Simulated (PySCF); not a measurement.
[Pt(CN)(CO)3]-, C4NO3Pt (charge -1 and singlet state).
Bonds: Pt1–C2, Pt1–C4, Pt1–C6, Pt1–C8, C2–N3, C4–O5, C6–O7, C8–O9.

Computed by this run: PBE0-D3(BJ)/def2-SVP geometry optimisation, gas phase, def2 core potentials past Kr (PySCF 2.14.0); density fitting, grid level 1; the optimiser is geomeTRIC in internal coordinates, started from a GFN2-xTB structure with every atom displaced at random (about 0.03 Å).

Step 0: E = -15006.1670 eV
```
atom  x, y, z in Å  |  force x, y, z in eV/Å
Pt1     0.0597   -0.0720   -0.2328   -0.047   1.455  -0.046
C2      0.0001   -0.0215    1.8539    0.256   0.026  -4.537
N3     -0.0309   -0.0220    2.9853   -0.157   0.007   4.849
C4      1.9815    0.0054   -0.6781  -13.903   0.623   3.408
O5      3.0065   -0.0332   -0.9458   13.584  -0.544  -3.445
C6     -0.9628    1.6551   -0.6365    2.435  -3.442   0.663
O7     -1.4954    2.6176   -0.8520   -1.750   2.768  -0.578
C8     -0.9026   -1.6093   -0.6742   -1.244  -2.228  -0.494
O9     -1.5235   -2.5895   -0.8455    0.826   1.335   0.180
```

Step 1: E = -15006.9327 eV
```
atom  x, y, z in Å  |  force x, y, z in eV/Å
Pt1     0.0370   -0.0609   -0.2210   -0.078   0.576  -0.097
C2      0.0065    0.0009    1.8922    0.042  -0.142  -0.302
N3     -0.0144    0.0084    3.0575   -0.007   0.044   0.232
C4      1.9343    0.0287   -0.6845   -3.347  -0.152   0.833
O5      3.0228   -0.0114   -0.9639    3.175  -0.005  -0.803
C6     -0.9145    1.6204   -0.6368    0.547  -0.852   0.184
O7     -1.4684    2.5943   -0.8608   -0.410   0.641  -0.144
C8     -0.9323   -1.6408   -0.7050   -0.196  -0.618   0.118
O9     -1.5383   -2.6090   -0.9035    0.273   0.508  -0.020
```

Step 2: E = -15006.9959 eV
```
atom  x, y, z in Å  |  force x, y, z in eV/Å
Pt1     0.0258   -0.0403   -0.2219    0.020   0.349  -0.013
C2      0.0103   -0.0037    1.8850   -0.002  -0.099   0.164
N3     -0.0046    0.0010    3.0533    0.007   0.028  -0.137
C4      1.9106    0.0168   -0.6788   -0.698  -0.188   0.145
O5      3.0208   -0.0172   -0.9568    0.745   0.068  -0.184
C6     -0.9091    1.6190   -0.6391    0.017  -0.129   0.005
O7     -1.4725    2.5947   -0.8674   -0.057   0.106  -0.021
C8     -0.9259   -1.6388   -0.6912   -0.012  -0.105   0.120
O9     -1.5226   -2.6009   -0.9087   -0.020  -0.029  -0.080
```

Question: Estimate the geometry and energy of step 3. (The exact step hangs on the optimiser's Hessian estimate; all steps are aligned on step 2, rigid shifts and turns removed.)

Answer: E = -15007.0064 eV, largest force 0.216 eV/Å
```
atom  x, y, z in Å  |  force x, y, z in eV/Å
Pt1     0.0230   -0.0228   -0.2189    0.072   0.204  -0.002
C2      0.0109   -0.0102    1.8904   -0.004  -0.043   0.087
N3     -0.0029   -0.0099    3.0583    0.007   0.012  -0.086
C4      1.9095    0.0034   -0.6806    0.121  -0.115  -0.060
O5      3.0282   -0.0229   -0.9598   -0.167   0.054   0.040
C6     -0.9155    1.6273   -0.6448   -0.048  -0.009  -0.016
O7     -1.4832    2.6018   -0.8789    0.045  -0.063   0.020
C8     -0.9235   -1.6372   -0.6787   -0.034  -0.025   0.049
O9     -1.5138   -2.5989   -0.9126    0.008  -0.014  -0.031
```

The energy changes by -0.0105 eV. The first-order estimate −F·Δx gives -0.0170 eV and the mean of the old and new forces, exact on a quadratic surface, -0.0101 eV. The step makes an angle of 68° with the force vector and moves no atom by more than 0.018 Å.

What follows is the cost of the whole optimisation. Hardware: one thread of an Arm Neoverse V1, no GPU, shared host with 32 logical CPUs at a one-minute load of 9.0. Cost: 2.8 min wall, 0.55 GiB resident at most.
